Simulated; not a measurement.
Which is lower?

The two ends of one reaction step of C$_{2}$H$_{9}$BFN, singlet (PBE0-D4/def2-TZVP).

A:

B1  (-0.287, -0.005, 0.337)
N2  (1.317, -0.463, 0.564)
C3  (-0.904, -1.053, -0.710)
C4  (-0.251, 1.535, -0.113)
H5  (1.742, 0.138, 1.264)
F6  (-0.788, -0.181, 1.645)
H7  (1.858, -0.401, -0.292)
H8  (1.348, -1.419, 0.903)
H9  (-1.965, -0.836, -0.866)
H10  (-0.849, -2.091, -0.357)
H11  (-0.431, -1.012, -1.699)
H12  (0.252, 1.697, -1.073)
H13  (-1.273, 1.906, -0.232)
H14  (0.231, 2.184, 0.629)
(Å)

B:

```tsv
atom	x (Å)	y (Å)	z (Å)
B1	0.1064	0.0145	-0.3113
N2	1.2284	-0.4042	0.4502
C3	-0.8748	-1.0695	-0.8853
C4	-0.1477	1.5510	-0.5154
H5	0.3809	-0.3970	2.0629
F6	-0.0314	-0.4029	2.9108
H7	1.9674	0.2363	0.6968
H8	1.5214	-1.3691	0.4710
H9	-1.8859	-0.9106	-0.4963
H10	-0.5910	-2.1014	-0.6639
H11	-0.9574	-0.9692	-1.9729
H12	-0.2040	1.7893	-1.5829
H13	-1.1202	1.8329	-0.0983
H14	0.6079	2.1999	-0.0655
```

Basis: def2-TZVPP; cores frozen in the correlated methods. B3LYP uses VWN-RPA correlation.

Q: Which structure is lower at CCSD(T), and by how much? (An estimate is asked for; the value comes from the calculation.)

A: Computed: A, by 14.14 kcal/mol (electronic energy, against the other). By their contacts, A is C₂H₉BFN ([CH3][B]([CH3])([NH3])[F]) and B is a complex of C₂H₈BN ([CH3][B]([CH3])[NH2]) + HF.

All methods give the same order:

```
      method  E(B) − E(A) (kcal/mol)
       SPW92                   15.18
      PBE-D4                   11.59
     BLYP-D4                   10.00
   r2SCAN-D4                   13.84
      B97M-V                   13.98
     PBE0-D4                   12.85
    B3LYP-D4                   11.19
  r2SCAN0-D4                   14.28
    BHLYP-D4                   12.81
CAM-B3LYP-D4                   12.65
     wB97X-V                   13.91
     wB97M-V                   13.54
      B2PLYP                   11.92
    PBE-QIDH                   14.12
  RPA on PBE                   14.78
          HF                   11.50
         MP2                   13.69
        CCSD                   13.95
     CCSD(T)                   14.14
```

T1 diagnostic: at most 0.011.

Labels in which every atom is bracketed show which atoms are joined, not bond orders.

For scale, one of the runs: CCSD(T)/def2-TZVPP, 281 basis functions (an equivalent command: `dft run in.yaml --threads 8`). Time: 2.8 min of wall clock on 8 CPU threads; the host was shared. Peak host memory: 8.7 GiB.
